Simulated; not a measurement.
Basis-set extrapolation for CH₇FO₂Si₂, SMILES `O[SiH2]C[SiH](O)F` (PBE0-D4/def2-TZVP geometry, frozen core). Multiplicity 1, RHF reference.

|  | def2-TZVPP | def2-QZVPP |
| --- | --- | --- |
| HF | -869.326912 | -869.359796 |
| MP2 correlation | -1.149181 | -1.243854 |
| CCSD(T) correlation | -1.229452 | not run |

Energies in hartree. Use E(X) = E(∞) + A·exp(−7.88·√X) for Hartree–Fock and E(X) = E(∞) + B·X^(−2.97) for correlation, with X = 3 and 4, and add CCSD(T) minus MP2 of the smaller set to the MP2 limit.

What is the CCSD(T) energy at the basis-set limit?

HF limit: -869.359796 + (-0.032884) × 0.13774 = -869.36433. MP2 limit: -1.243854 + (-0.094673) × 0.74074 = -1.31398. Higher-order term: -1.229452 − (-1.149181) = -0.08027. Total: -870.75858 hartree, 530.9 kJ/mol below CCSD(T)/def2-TZVPP.

Wall-clock time of a run on this molecule: PBE0-D4/def2-TZVP relaxation, 15 s. It ran on one NVIDIA H100 GPU, with 2 threads of AMD EPYC 7R13. Shared host and GPU; development build.
